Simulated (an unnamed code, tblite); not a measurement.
Forces on cis-Mn(CN)2(en)2 (C6H16MnN6) at its PBE-D4/def2-SVP geometry. The state is a doublet with charge 0.

The xTB rows come from tblite. Single mean-field runs in def2-TZVP are fitted with def2-universal-jkfit. Another isomer (doublet) lies 0.46 eV lower at PBE0-D4/def2-TZVP; other spin states weren't run for this one.

GFN1-xTB (tblite), largest force 3.36 eV/Å:

```xyz
29
positions Å, forces eV/Å
C     2.350    0.209    0.510    3.276   -0.481   -0.593
C     0.163    0.853    2.252   -1.246    1.338    2.823
C     1.095   -2.073   -1.239    0.375    0.199   -0.155
C     0.371   -2.678   -0.043   -0.364   -0.237    0.156
C    -1.048    2.393   -0.701    0.120    0.133   -0.425
C    -2.053    1.668    0.187   -0.133   -0.097    0.421
Mn    0.439    0.185    0.482   -0.023   -0.010   -0.025
N     3.517    0.042    0.348   -3.126    0.439    0.425
N    -0.234    1.346    3.260    1.053   -1.315   -2.703
N     0.602   -0.686   -1.444   -0.091    0.048   -0.656
N     0.573   -1.774    1.103    0.106   -0.110    0.447
N     0.295    2.141   -0.149    0.356    0.306    0.060
N    -1.671    0.235    0.269   -0.573   -0.329   -0.074
H    -0.238   -0.695   -2.049    0.687   -0.082    0.565
H     1.324   -0.162   -1.960   -0.482   -0.478    0.376
H     0.973   -2.714   -2.141   -0.055    0.445    0.364
H     2.177   -1.991   -1.008   -0.467   -0.038   -0.098
H    -0.720   -2.749   -0.247    0.503    0.121    0.119
H     0.735   -3.715    0.143   -0.040    0.564    0.087
H     1.541   -1.838    1.457   -0.743   -0.114   -0.411
H    -0.043   -2.000    1.896    0.396   -0.013   -0.682
H     0.442    2.676    0.721   -0.299   -0.326   -0.733
H     1.044    2.423   -0.795   -0.697   -0.115    0.351
H    -1.304    3.475   -0.766    0.287   -0.460    0.183
H    -1.085    1.987   -1.736    0.071    0.121    0.512
H    -1.986    2.071    1.219   -0.028   -0.171   -0.446
H    -3.090    1.819   -0.185    0.502   -0.256    0.127
H    -2.094   -0.290   -0.516    0.380    0.533    0.608
H    -2.077   -0.157    1.132    0.255    0.383   -0.625
```

GFN2-xTB (tblite), largest force 3.29 eV/Å:

```
C 3.218 -0.239 -0.178
C -0.769 1.273 2.869
C 0.279 0.337 -0.363
C -0.311 -0.282 0.327
C 0.252 0.257 -0.392
C -0.260 -0.328 0.384
Mn 0.366 0.155 0.403
N -3.244 0.428 0.354
N 1.003 -1.375 -2.818
N 0.126 -0.367 -0.739
N -0.081 -0.638 0.155
N -0.070 0.575 -0.321
N -0.832 0.069 -0.036
H 0.408 -0.059 0.339
H -0.305 -0.255 0.149
H -0.006 0.280 0.330
H -0.471 -0.111 -0.045
H 0.443 0.056 0.045
H -0.069 0.447 -0.013
H -0.231 -0.233 -0.131
H 0.144 -0.168 -0.226
H -0.166 0.065 -0.305
H -0.291 0.106 0.065
H 0.157 -0.410 0.110
H -0.011 0.127 0.430
H -0.005 -0.090 -0.478
H 0.405 -0.112 0.108
H 0.225 0.327 0.357
H 0.097 0.167 -0.378
```

PBE-D4/def2-TZVP (unnamed code), largest force 0.84 eV/Å:

```
C 0.802 -0.203 -0.125
C -0.317 0.408 0.659
C 0.282 -0.277 -0.086
C -0.160 -0.351 -0.160
C -0.246 0.179 -0.286
C -0.223 0.301 0.151
Mn 0.010 0.005 0.011
N -0.741 0.171 0.111
N 0.282 -0.365 -0.615
N 0.010 0.121 -0.288
N 0.097 -0.073 0.282
N 0.218 0.207 0.063
N -0.225 -0.212 0.052
H 0.176 -0.004 0.166
H -0.137 -0.121 0.115
H 0.010 0.180 0.239
H -0.294 -0.030 -0.071
H 0.280 0.043 0.069
H -0.068 0.283 -0.038
H -0.207 0.005 -0.091
H 0.104 0.045 -0.190
H -0.049 -0.113 -0.189
H -0.176 -0.075 0.111
H 0.077 -0.280 0.047
H 0.033 0.090 0.275
H -0.029 -0.106 -0.283
H 0.283 -0.057 0.083
H 0.123 0.131 0.163
H 0.085 0.099 -0.172
```

Wall time with 29 atoms in the input: PBE-D4/def2-TZVP single point in the unnamed code, 4.8 s on one NVIDIA H100 GPU, with 2 threads of AMD EPYC 7R13. The hosts and some GPUs were shared, so the times are rough. The unnamed code was a development build.
